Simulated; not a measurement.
Reactions of `N[SiH]([SiH3])Cl`.

Gas-phase electronic energies from the program, PBE0-D4/def2-TZVP geometries. CBS: MP2 limit from def2 TZ/QZ plus the TZ coupled-cluster correction, frozen cores. This one scheme is used for every species. DFT in def2-TZVPP. Open shells (•) are unrestricted, without spin–orbit coupling. Each species was taken in one conformer, which may not be the lowest. Close contacts that the SMILES don't draw, and that count in the energies: Cl···B 2.18 Å in `B[SiH](N)Cl`.

```
                                                                 reaction  ωB97M-V (kcal/mol)  PBE0-D4 (kcal/mol)  PBE-D4 (kcal/mol)  HF/CBS(def2) (kcal/mol)
                   `N[SiH]([SiH3])Cl` + CH₃NH₂ → `CN[SiH](N)[SiH3]` + HCl                13.1                13.3               13.2                     14.5
                      `N[SiH]([SiH3])Cl` + `C=N` → `C=N[SiH](N)Cl` + SiH₄               -14.4               -10.5               -9.3                    -17.1
          `N[SiH]([SiH3])Cl` + `CC(N)=S` → `NC([SiH3])=S` + `C[SiH](N)Cl`                -8.3                -5.2               -5.2                     -6.4
        `N[SiH]([SiH3])Cl` + `NC1=NCC1` → `N[SiH2][SiH](N)Cl` + `C1=NCC1`                -9.3                -6.6               -5.9                     -9.5
`N[SiH]([SiH3])Cl` + `C[Si](C)(S)S` → `N[SiH]([SiH3])S` + `C[Si](C)(S)Cl`                 0.6                 0.5                0.5                      0.5
  `N[SiH]([SiH3])Cl` + `B[SiH](N)Cl` → `B[SiH]([SiH3])Cl` + `N[SiH](N)Cl`                -3.9                -2.9               -0.2                    -14.9
                          `N[SiH]([SiH3])Cl` + H₂S → `N[SiH](S)Cl` + SiH₄               -17.5               -15.1              -14.2                    -18.0
               `N[SiH]([SiH3])Cl` + `[SiH3]`• → `N[Si]([SiH3])Cl`• + SiH₄                -2.8                -2.7               -4.1                     -0.4
                  `N[SiH]([SiH3])Cl` + `C=O` → `O=C[SiH]([SiH3])Cl` + NH₃                17.9                16.6               14.9                     21.1
            `N[SiH]([SiH3])Cl` + `N[SiH2]S` → `N[SiH2]S[SiH](N)Cl` + SiH₄               -21.3               -18.9              -18.0                    -17.8
```

Problem. Give the CCSD(T)/CBS values in the same order. (An estimate is asked.)

Solution. The program gave: 12.7, -13.2, -7.6, -10.8, 0.7, -5.8, -16.6, -2.0, 17.6, -20.0 kcal/mol.

Largest T1 diagnostic: 0.018, for `NC([SiH3])=S`.

Wall times of runs on species here (2 to 15 atoms): PBE-D4/def2-TZVPP single point (28 runs), 0.2 to 6.5 s each on 2 to 4 threads, plus one NVIDIA H100 GPU for 2 of the runs; B97M-V/def2-TZVPP single point (24 runs), 0.55 to 18 s each on 2 to 4 threads; PBE0-D4/def2-TZVP relaxation (28 runs), 0.6 s to 1.9 min each on 2 to 4 threads, plus one NVIDIA H100 GPU for 3 of the runs; PBE0-D4/def2-TZVP vibrational analysis (24 runs), 1.5 s to 3.4 min each on 2 to 4 threads, plus one NVIDIA H100 GPU for one of the runs. They ran on various AMD EPYC, Arm Neoverse and Intel Xeon processors (where recorded). Some hosts and some GPUs were shared, and the program was a development build.
